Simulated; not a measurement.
The numbers below are computed, except where a source is named.
Problem. Ionisation of the actinium ion Ac2+, [Rn] 7s1, to Ac3+, [Rn], under several functionals. Dirac Kohn-Sham, spin-unpolarised, spherical densities, point nucleus; a radial shooting solver on a logarithmic mesh with Libxc functionals. Known Delta-SCF values: PBE 17.501 eV; LDA (Slater exchange, Perdew-Wang correlation) 17.738 eV; Wu-Cohen GGA 17.375 eV. What does OLYP give, and what is its highest occupied eigenvalue?

Solution. 17.382 eV by Delta-SCF; the 7s1/2 eigenvalue is -14.265 eV. NIST: 17.44 eV (semi-empirical).

Beside tabulated values, note that spin-unpolarised runs miss the spin-polarisation part of the exchange energy of open shells.

Run times: 10 timed runs behind this took 0.2 to 0.23 s of wall time each (median 0.22 s), on one thread (processor not recorded).
